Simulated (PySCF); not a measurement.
## No(65+): ionisation energy

No(65+) [Kr] 4d1 (2D) → No(66+) [Kr] (1S), as a difference of total energies. Calculation: PySCF 2.14, in an uncontracted even-tempered set (17 s from 11 bohr⁻², ratio 2.5; 14 p from 14 bohr⁻², ratio 2.5; 8 d from 14 bohr⁻², ratio 2.5; 4 f from 57 bohr⁻², ratio 2.7; 3 g from 85 bohr⁻², ratio 2.7); the spin-free X2C one-electron Hamiltonian (Gaussian nucleus). Correlated levels: outer shells: [Ar] 3d10 frozen; virtual orbitals above 40 to 60 times the deepest correlated orbital energy dropped. The calculations carry no spin-orbit coupling.

```
                method  ionisation energy (eV)
                   UHF                  4440.6
                   LDA                  4443.9
                   PBE                  4444.2
                  PBE0                  4443.8
                r2SCAN                  4443.0
                B2PLYP                  4442.7
                  BLYP                  4444.4
    MP2 (outer shells)                  4440.3
SCS-MP2 (outer shells)                  4440.3
```

A first-order spin-orbit estimate (lowest level to lowest level, LS coupling) adds 60.479 eV.

Breit and QED terms and the two-electron picture change are absent.

First order in ζ underestimates the shift of j = l − 1/2 levels at high Z.

For comparison: 4500 ± 30 eV (theoretical estimate listed by NIST; NIST Atomic Spectra Database, ionization energies).
